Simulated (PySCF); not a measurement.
Species: C₇H₆FO (doublet state).
Cartesian coordinates in Å at the GFN2-xTB level; atoms count from 1:
```
atom  x, y, z in Å
O1    -3.0751   -0.1892   -0.2058
C2    -1.9180   -0.8622   -0.3018
C3    -0.6360   -0.3628   -0.1184
C4     0.4920   -1.2223   -0.2575
C5     1.7723   -0.7655   -0.0849
C6     2.0210    0.5679    0.2352
C7     0.9522    1.4454    0.3816
C8    -0.3259    0.9859    0.2093
F9    -1.3569    1.8720    0.3602
H10   -2.9142    0.7390    0.0189
H11   -2.0643   -1.9015   -0.5521
H12    0.3069   -2.2561   -0.5054
H13    2.6017   -1.4474   -0.1987
H14    3.0305    0.9210    0.3692
H15    1.1096    2.4839    0.6285
```

The hyperfine couplings belong to this conformer and change with its torsions.

The species is `O[CH]C1=CC=CC=C1F` [radical].

Level of theory: UKS B3LYP, pcH-1 on C F H O, non-relativistic, mean-field spin-orbit, GIAO (PySCF). Isolated species at its GFN2-xTB geometry (one conformer only). Couplings are sensitive to structure, and on GFN2-xTB geometries they can be far from those on DFT ones. The SCF solution wasn't tested for stability. ⟨S²⟩ is 0.776 where a pure state has 0.75.

Task: Give the principal g shifts and their parts.

Result: 
```
                    Δg (ppm)     1     2     3
relativistic mass correction  -198  -198  -198
            gauge correction    -6    47    37
   orbital Zeeman/spin–orbit   -26  1192  2149
                       total  -230  1041  1988
```

So g = 2.00209, 2.00336, 2.00431 and g_iso = 2.00325; the tensor is rhombic: the two nearest values differ by 43 % of g3 − g1. Axes: g1 is normal to the molecular plane and g2 points within 1° of the O1–C2 bond.

Task: Average each term over the three axes. Which is largest in size?

Result: The orbital-Zeeman/spin–orbit term 1105, the mass correction -198 and the gauge correction 26 ppm, for a total of 933 ppm. The orbital-Zeeman/spin–orbit term is the largest in size. The mass correction is the same along every axis, so the anisotropy comes from the other two: their spans along these axes are 53 (gauge) and 2175 ppm (orbital Zeeman/spin–orbit).

Task: What are the electron Larmor frequencies g μB B/h along the three axes at 330 mT?

Result: 9.2472, 9.2530, 9.2574 GHz for g1, g2 and g3, a range of 10.2 MHz.

Task: In a frozen sample, at which fields do the three g values resonate at 9.5, 34, 94 and 263 GHz (hyperfine left aside), and which band first spreads them over more than twice a line width of 0.3 mT?

Result: 
```json
{"band": "X", "GHz": "9.5", "B(g3) mT": "338.65", "B(g2) mT": "338.81", "B(g1) mT": "339.02", "spread mT": "0.38"}
{"band": "Q", "GHz": "34.0", "B(g3) mT": "1212.00", "B(g2) mT": "1212.57", "B(g1) mT": "1213.34", "spread mT": "1.34"}
{"band": "W", "GHz": "94.0", "B(g3) mT": "3350.83", "B(g2) mT": "3352.41", "B(g1) mT": "3354.54", "spread mT": "3.71"}
{"band": "J", "GHz": "263.0", "B(g3) mT": "9375.18", "B(g2) mT": "9379.62", "B(g1) mT": "9385.57", "spread mT": "10.39"}
```

The spread grows in proportion to the frequency. Q band is the first where it exceeds 0.6 mT.

The largest Mulliken spin populations are on C2 (+0.57), C6 (+0.29), C4 (+0.23) and C8 (+0.23). Four atoms exceed +0.15. The angles at C2 add up to 360.0°, so it is planar; its axial dipolar tensor and the negative coupling of its proton fit spin in a p orbital normal to that plane.

The HOMO–LUMO gaps are 4.04 eV among the α and 4.97 eV among the β orbitals.

Hardware: Arm Neoverse V2, one thread, shared host with 192 logical CPUs at a one-minute load of 101. Cost: 66 s wall (with the writing of density and orbital grids), 0.97 GiB resident at most.
